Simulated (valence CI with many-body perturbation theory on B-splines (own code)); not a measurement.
**Which ion has this spectrum?**

A relativistic CI+MBPT calculation for an atom or ion with 73 electrons gives these levels (cm⁻¹):

```csv
J,Parity,E,g
5/2,even,0.0,1.29
5/2,even,120553,1.34
7/2,even,145205,1.17
3/2,even,148151,1.16
11/2,even,151295,1.11
9/2,even,159788,1.14
5/2,even,166261,1.13
1/2,even,172741,1.77
7/2,even,175431,1.07
3/2,even,209471,0.80
5/2,even,264190,1.32
7/2,even,282134,1.22
11/2,even,286239,1.10
9/2,even,288859,1.15
```

The energies are calculated, and their last digits are not significant.

**Question.** Which is it?
A. Bk24+
B. Fm27+
C. No29+
D. Cf25+

**Answer.** B. Fm27+, ground level (5d3/2^4 5d5/2) J=5/2.

The run behind this took 5.7 min on one thread of Arm Neoverse V1. The host was shared with other jobs.
